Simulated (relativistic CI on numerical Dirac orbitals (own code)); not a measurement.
Fm56+: q coefficients and field-shift factors

Method of calculation: Dirac-Coulomb-Breit CI, KLI orbitals optimised for each configuration, derivatives by finite differences, unscaled Slater integrals, QED left out (own radial code, finite nucleus).

Configuration list (outside the closed core [Ar] 3d10): 4s2 4p6 4d8, 4s2 4p6 4d7 4f, 4s2 4p5 4d9, 4s2 4p4 4d10, 4s2 4p5 4d8 4f, 4s 4p6 4d9, 4s 4p6 4d8 4f, 4p6 4d10. Levels of other configurations are missing.

With x = (α/α₀)² − 1 an excitation energy changes as ω = ω₀ + qx; K = 2q/ω₀ is the relative enhancement. Terms are leading LS components, so labels can repeat. The field-shift factor is F = δν/δ⟨r²⟩ for the transition from the lowest level.

Lowest level 4s2 4p6 4d8 3F_4.

```
               Level  ω₀ (cm⁻¹)   q (cm⁻¹)       K  F (GHz/fm²)
    4s2 4p6 4d8 1D_2      43520       1083  0.0498        -1.51
    4s2 4p6 4d8 1S_0     149072       7901   0.106         2.42
    4s2 4p6 4d8 3F_3     675005     716900    2.12         85.5
    4s2 4p6 4d8 3P_2     722839     718600    1.99         85.7
    4s2 4p6 4d8 3P_1     745132     719900    1.93         87.8
    4s2 4p6 4d8 1G_4     748354     713700    1.91         87.7
    4s2 4p6 4d8 3F_2    1387363  1.436e+06    2.07          170
    4s2 4p6 4d8 3P_0    1508670  1.435e+06     1.9          175
4s2 4p6 4d7 4f 3G°_4    2557918      21910  0.0171          174
4s2 4p6 4d7 4f 5G°_5    2576874      29320  0.0228          176
4s2 4p6 4d7 4f 3F°_3    2586674      38420  0.0297          175
4s2 4p6 4d7 4f 3P°_2    2591522      25360  0.0196          174
4s2 4p6 4d7 4f 3F°_2    2603551      29080  0.0223          173
```

At this charge energies of transitions that change n are usually good to better than 1 %, and those within a shell (Δn = 0) to a few per cent.
